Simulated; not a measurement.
Coupled-cluster diagnostics for trans-Zr(THF)2Cl4 (C₈H₁₆Cl₄O₂Zr).

Geometry of the singlet (PBE-D4/def2-SVP):

Cartesian coordinates in Å:
```
C 1.514 1.104 2.436
C 2.807 1.805 2.833
C 2.978 2.853 1.724
C 2.544 2.088 0.481
C -2.718 -0.646 -1.860
C -3.532 -1.866 -1.414
C -2.532 -3.055 -1.486
C -1.225 -2.430 -1.986
Cl -1.715 0.761 1.156
Cl 1.966 -0.565 -1.748
Cl 0.410 -1.937 1.005
Cl -0.270 2.081 -1.680
O 1.499 1.181 0.968
O -1.337 -1.030 -1.602
Zr 0.101 0.089 -0.338
H 1.457 0.031 2.703
H 0.599 1.618 2.796
H 2.740 2.248 3.846
H 3.656 1.090 2.827
H 2.305 3.718 1.898
H 4.013 3.235 1.636
H 2.089 2.705 -0.318
H 3.350 1.461 0.045
H -2.805 -0.438 -2.948
H -2.911 0.278 -1.287
H -3.888 -1.723 -0.376
H -4.418 -2.011 -2.062
H -2.376 -3.491 -0.481
H -2.871 -3.864 -2.161
H -0.308 -2.827 -1.514
H -1.121 -2.462 -3.092
```

In the def2 sets Zr takes a core potential; there is no spin–orbit coupling. Correlated methods freeze 30 core orbitals; core or outer-core shells of Zr are correlated, in sets that lack core-valence functions. Another isomer (singlet) lies 0.11 eV lower at PBE0-D4/def2-TZVP; other spin states weren't run for this one.

(1) Estimate the CCSD(T) correlation energy, the shares of MP2 and (T), T1 and the reference's ⟨S²⟩ for: charge 0, singlet, own geometry in def2-SVP; and the rough time on 2 threads of AMD EPYC 7R13 on a shared host and a share (18 GiB) of an NVIDIA H100 80GB HBM3.

## Answers

(1) 
```json
{"state": "charge 0, singlet, own geometry", "basis": "def2-SVP", "correlation (eV)": "-67.850", "MP2 share (%)": "91.3", "(T) share (%)": "3.0", "T1": "0.013", "⟨S²⟩ (pure)": "0.00 (0.00)", "wall time": "46 s"}
```
Customary marks for T1 are 0.02 (closed shells), 0.045 (open shells) and about 0.05 (3d metals). T1 stays under 0.02 throughout.
